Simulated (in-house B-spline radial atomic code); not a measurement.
Configurations of Hs2+, with energies counted from [Rn] 5f14 6d5 7s1. All numbers are computed (Dirac-Hartree-Fock, average of configuration; Fermi nucleus of rms radius 5.96664 fm) with an all-electron radial atomic-structure program (B-spline basis), not measured. Energies include first-order Breit, QED and recoil terms.

Occupations are held fixed; configurations that lie above the ionisation limit could autoionise.

```json
{"configuration": "[Rn] 5f14 6d4 7s1 8p1", "E - E(ref) (eV)": "18.047", "highest orbital": "8p3/2", "its <r> (bohr)": "7.002"}
{"configuration": "[Rn] 5f14 6d4 6f1 7s1", "E - E(ref) (eV)": "18.949", "highest orbital": "6f5/2", "its <r> (bohr)": "5.451"}
{"configuration": "[Rn] 5f14 6d4 7s1 8g1", "E - E(ref) (eV)": "25.048", "highest orbital": "8g7/2", "its <r> (bohr)": "28.54"}
{"configuration": "[Rn] 5f14 6d4 7s1 11g1", "E - E(ref) (eV)": "25.952", "highest orbital": "11g7/2", "its <r> (bohr)": "56.99"}
{"configuration": "[Rn] 5f13 6d5 7s1 9g1", "E - E(ref) (eV)": "67.915", "highest orbital": "9g7/2", "its <r> (bohr)": "37.02"}
```

Question: Order these further configurations by energy, lowest first.
A. [Rn] 5f14 6d5 6g1
B. [Rn] 5f14 6d5 9s1
C. [Rn] 5f13 6d5 7s2
D. [Xe] 4f14 5d10 5f14 6s2 6p5 6d5 7s1 8f1
E. [Rn] 5f14 6d4 7s1 7g1

Answer: B (19.666 eV), A (22.88 eV), E (24.461 eV), C (42.056 eV), D (74.946 eV).

Question: How far above the reference does [Xe] 4f14 5d10 5f14 6s2 6p5 6d5 7s1 10f1 lie?

Answer: 76.529 eV; its least bound orbital is 10f7/2 with <r> = 28.72 bohr.

Timing: 12 timed runs behind this needed 1.8 to 7.1 s of wall time each (median 2.2 s), on one thread (processor not recorded).
